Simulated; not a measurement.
An input meant for IrO₂ (charge 0, doublet).

```yaml
crystal:
  periodic: [false, false, false]
  atoms:
    - {symbol: Ir, position_ang: [0.008382, 0.011894, -0.123279]}
    - {symbol: O, position_ang: [1.423433, 0.849376, 0.241247]}
    - {symbol: O, position_ang: [-1.431815, -0.861270, -0.117968]}
basis:
  gaussian: {orbitals: def2-TZVP, final_grid: {core_spheres: 1, valence_spheres: 1, degree: 3}}
magnetization: {spin_polarized: true, initial_magnetization: 1}
hamiltonian: {xc: {name: r2SCAN}}
scf: {omitted_lower_state_checks: [starts]}
output: {forces: true}
```

```sh
$ dft run in.yaml --threads 4 --pin off --events-out ev --progress --plain --max-ram 3916MiB
```

Output, abridged:

```
Functional definition: r2SCAN
654 factors; their error is unknown
mean field evaluation 1: about -6922.7677 eV, gradient 5.7e1 eV
mean field evaluation 2: about -6807.5836 eV, gradient 1.7e2 eV
mean field evaluation 4: about -6933.0462 eV, gradient 9.6e0 eV
mean field evaluation 8: about -6923.2218 eV, gradient 2.6e2 eV
mean field evaluation 16: about -7089.0161 eV, gradient 7.8e0 eV
mean field evaluation 32: about -7100.8851 eV, gradient 8.4e-4 eV
a density is far from that of the atoms, so the factors are made again for it
971 factors; integrals over basis functions are off by at most 9.0e-5 eV
mean field -7101.26325173 eV, -260.9666110919 hartree, gradient 2.4e-5 eV, S^2 4.524666; 0 other end points of the search recorded, 0 dependent functions left out
reference -7101.26327184 eV, -260.9666118310 hartree; 17, 16 occupied and 85, 86 virtual orbitals, 971 factors
WARN: the results are in doubt because the forces break the atoms' symmetry
Total energy: -7101.26327184 eV, -260.9666118310 hartree
Atom 0 at     0.008382     0.011894    -0.123279 Å, force    10.287111    -0.843735   128.067257 eV/Å
Atom 1 at     1.423433     0.849376     0.241247 Å, force  -109.400798   -61.973092   -78.380347 eV/Å
Atom 2 at    -1.431815    -0.861270    -0.117968 Å, force    99.113687    62.816827   -49.686910 eV/Å
Dipole moment:    -0.977368    -0.558018    -0.621332 e Å
In doubt: the forces break the atoms' symmetry
Checks for a lower state left out: starts
```

In this input the integration grid is far too coarse. The calculation finished and met its thresholds. The result belongs to that input, not to the species as meant.

In the def2 sets Ir takes a core potential; there is no spin–orbit coupling. The program marks the result for the charge 0 doublet as doubtful (asymmetric forces). The charge 0 doublet is spin-contaminated (final ⟨S²⟩ up to 4.52, 0.75 for a pure state).

The run behind this (3 atoms in its input) took 4.6 s of wall time on 4 threads of Arm Neoverse V2. The host was shared with other jobs. The program was a development build.
